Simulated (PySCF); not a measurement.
## Ionisation energy of Th⁸⁰⁺ by level of theory

Th⁸⁰⁺ [Ne] (1S) → Th⁸¹⁺ [He] 2s2 2p5 (2P), as a difference of total energies. Calculation: PySCF 2.14, in an even-tempered Gaussian basis (18 s from 66 bohr⁻², ratio 2.2; 13 p from 86 bohr⁻², ratio 2.2; 5 d from 330 bohr⁻², ratio 2.4; 5 f from 500 bohr⁻², ratio 2.4; 4 g from 750 bohr⁻², ratio 2.4); scalar relativity by spin-free X2C-1e. Correlated levels: nothing frozen; virtual orbitals above 40 to 60 times the deepest correlated orbital energy dropped. The calculations carry no spin-orbit coupling.

| method | ionisation energy (eV) |
| --- | --- |
| UHF | 25113.6 |
| LDA | 25104.2 |
| PBE | 25107.0 |
| PBE0 | 25109.2 |
| r2SCAN | 25115.2 |
| M06 | 25116.8 |
| M06-2X | 25110.1 |
| MP2 (all electrons) | 25115.7 |
| SCS-MP2 (all electrons) | 25115.5 |

Question: How much does correlation contribute at MP2 (all electrons)?

Answer: 25115.7 − (25113.6) = 2.1 eV, measured against UHF.

A first-order spin-orbit estimate (lowest level to lowest level, LS coupling) adds -1037.7 eV.

For this ion Breit and QED terms and the two-electron picture change, all absent here, outweigh the differences among the correlated methods.

For comparison: 24060 ± 150 eV (theoretical estimate listed by NIST; NIST Atomic Spectra Database, ionization energies).
